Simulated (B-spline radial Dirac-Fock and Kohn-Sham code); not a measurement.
## Cf²⁺ 4d3/2: cross section and angular parameters

System: Cf²⁺ in the configuration [Rn] 5f10; threshold 1001.6 eV (orbital energy of the model). Model: Dirac-Hartree-Slater photoionisation with a Latter tail; cross sections with all multipoles, angular parameters from the dipole term and its interference with E2. Program: a radial atomic solver.

For linearly polarised light dσ/dΩ = σ/(4π) [1 + β P₂(cos θ) + (δ + γ cos²θ) sin θ cos φ], with θ from the polarisation vector and φ the angle between the beam and the projection of the electron momentum on the plane normal to the polarisation.

```csv
hν (eV),σ (kb),β,γ,δ
1300,185,-0.077,-0.015,0.217
1540,160,0.302,0.175,0.124
1650,149,0.434,0.195,0.090
2010,115,0.737,0.134,0.030
2260,96.1,0.876,0.066,0.015
2440,84.7,0.954,0.023,0.011
3350,47.2,1.192,-0.072,0.018
3570,41.5,1.227,-0.069,0.022
3590,?,?,?,?
4560,24.4,1.330,0.015,0.042
6000,12.7,1.397,0.238,0.065
7400,7.45,1.422,0.487,0.084
8047.8,5.96,1.427,0.604,0.092
9251.7,4.08,1.427,0.816,0.105
11700,2.10,1.409,1.213,0.130
12000,1.95,1.406,1.259,0.133
```

Q: Give the values at 3590 eV.

A: σ = 41.0 kb, β = 1.230, γ = -0.069, δ = 0.023.

Values without a named source are computed, but for edge energies of neutral atoms, which are taken from tables.
